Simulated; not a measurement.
Reactions of `N#COCO`.

Calculated with an electronic-structure code (gas phase, PBE0-D4/def2-TZVP geometries, no zero-point term in ΔE). CBS: MP2 limit from def2 TZ/QZ plus the TZ coupled-cluster correction, frozen cores. This one scheme is used for every species. DFT in def2-TZVPP. B3LYP here is the variant with VWN-RPA as its local correlation; programs differ in this. For Ga outer-core shells are correlated without core-valence functions, which leaves a few kJ/mol of doubt a bond. Scalar relativity is left out up to krypton. One conformer a species, not always the lowest.

```
                                             reaction  CCSD(T)/CBS(def2) (eV)
`N#COCO` + `[SiH3][GaH2]` → `N#C[SiH2][GaH2]` + `OCO`                   -1.38
                `N#COCO` + `NBCl` → `OCNBCl` + `N#CO`                    0.03
                      `N#COCO` + H–F → `OCF` + `N#CO`                    0.04
            `N#COCO` + `OC(O)O` → `N#COC(O)O` + `OCO`                   -0.01
                        `N#COCO` + H₂ → `COC#N` + H₂O                       ?
```

Question: Fill in the missing values. (Best estimate.)

Answer: the program gave: `N#COCO` + H₂ → `COC#N` + H₂O: -0.86 eV.

Largest T1 diagnostic: 0.014, for `N#CO`.

Wall-clock times of runs on species here (2 to 10 atoms): PBE0-D4/def2-TZVPP single point (14 runs), 0.05 to 4.4 s each; PBE0-D4/def2-TZVP vibrational analysis (12 runs), 0.15 s to 2.8 min each. They ran on 2 to 4 threads of various AMD EPYC, Arm Neoverse and Intel Xeon processors (where recorded). Some hosts were shared, so the times are rough. The program was a development build.
